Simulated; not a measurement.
A barrier at the coupled-cluster level

Start structure (C3H11FSi, singlet), relaxed at PBE0-D4/def2-TZVP:

Si1  (0.199, -0.160, 0.039)
H2  (1.500, 0.578, 0.261)
C3  (0.595, -1.981, 0.168)
C4  (-0.421, 0.296, -1.662)
C5  (-0.991, 0.388, 1.370)
H6  (1.351, 2.193, 0.207)
F7  (1.127, 3.095, 0.146)
H8  (1.327, -2.281, -0.586)
H9  (1.002, -2.228, 1.152)
H10  (-0.307, -2.581, 0.018)
H11  (-0.579, 1.374, -1.741)
H12  (0.291, 0.001, -2.436)
H13  (-1.372, -0.202, -1.872)
H14  (-0.610, 0.147, 2.365)
H15  (-1.958, -0.107, 1.250)
H16  (-1.155, 1.467, 1.323)
(Å)

The step: C₃H₁₀Si (C[SiH](C)C) + HF → C₃H₉FSi (C[Si](C)(C)F) + H₂; bonds formed: Si1–F7, H2–H6; bonds broken: Si1–H2, H6–F7. Basis: def2-TZVPP and def2-QZVPP; cores frozen in the correlated methods. Extrapolation: Hartree–Fock as exp(−7.88 √X), correlation as X^−2.97. Energies below are by CCSD(T) at an estimated basis limit (MP2 extrapolated from triple and quadruple zeta, plus CCSD(T) − MP2 in triple zeta).

**Question.** What are the electronic barrier and the energy of the step, from the start structure to the end structure? (To be estimated.)

**Answer.** By the calculation: Barrier 34.54 kcal/mol; step energy -28.94 kcal/mol (downhill); reverse barrier, their difference, 63.48 kcal/mol. Barrier and step energy count from the start structure, the reverse barrier from the end structure.

The saddle point: One imaginary mode of 950i cm⁻¹.
| pair | start (Å) | saddle (Å) | end (Å) |
| --- | --- | --- | --- |
| Si1–F7 | 3.39 | 2.02 | 1.62 |
| H2–H6 | 1.62 | 0.94 | 0.75 |
| Si1–H2 | 1.51 | 1.74 | 4.29 |
| H6–F7 | 0.93 | 1.23 | 2.59 |

Zero-point energy (harmonic, PBE0-D4): ZPE is 81.83 kcal/mol at the start and 79.96 kcal/mol at the saddle, so the barrier goes from 34.54 to 32.67 kcal/mol.

The T1 diagnostic stays at or below 0.012.

For scale, one of the runs: CCSD(T)/def2-TZVPP, 320 basis functions, launched by `dft run in.yaml --threads 8 --pin off --events-out ev --progress --plain --max-ram 19148MiB`. Time: 5.1 min of wall clock on 8 CPU threads of an Arm Neoverse V1; the host was shared. Peak host memory: 13 GiB.
